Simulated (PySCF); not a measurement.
Someone meant to run R2SCAN/6-31G in PySCF on C2H6N, doublet, at a GFN2-xTB geometry.

PySCF was given this input:
```python
from pyscf import gto, scf, dft

mol = gto.M(
    atom='''
C     1.21038693   -0.06406637   -0.15447247
N    -0.03444764    0.29146863   -0.69345432
C    -1.17764586    0.09419832    0.09441112
H     1.69188543   -0.78651789   -0.82594247
H     1.17367087   -0.48123491    0.86338227
H     1.86282087    0.81854994   -0.16149219
H    -0.98869500   -0.34877932    1.08415297
H    -1.88247399   -0.53875757   -0.45942133
H    -1.68933161    1.05710944    0.22084392
''',
    basis='6-31g',
    spin=1,
    verbose=4,
    charge=1,
)

mf = dft.UKS(mol)
mf.xc = 'r2scan'
mf.kernel()
```

Output, abridged:

```
Traceback (most recent call last):
  File "input.py", line 3, in <module>
  File "site-packages/pyscf/gto/mole.py", line 119, in M
  File "site-packages/pyscf/gto/mole.py", line 2604, in build
  File "site-packages/pyscf/gto/mole.py", line 2392, in nelec
RuntimeError: Electron number 24 and spin 1 are not consistent
Note mol.spin = 2S = Nalpha - Nbeta, not 2S+1
```

Q: Find the mistake and give the fix.

A: The charge was typed as 1. The program stops before any SCF cycle: `RuntimeError: Electron number 24 and spin 1 are not consistent`. Mend: charge=0.
```diff
     spin=1,
-    charge=1,
 )
```
The mended run converges to -134.37300 Eh.
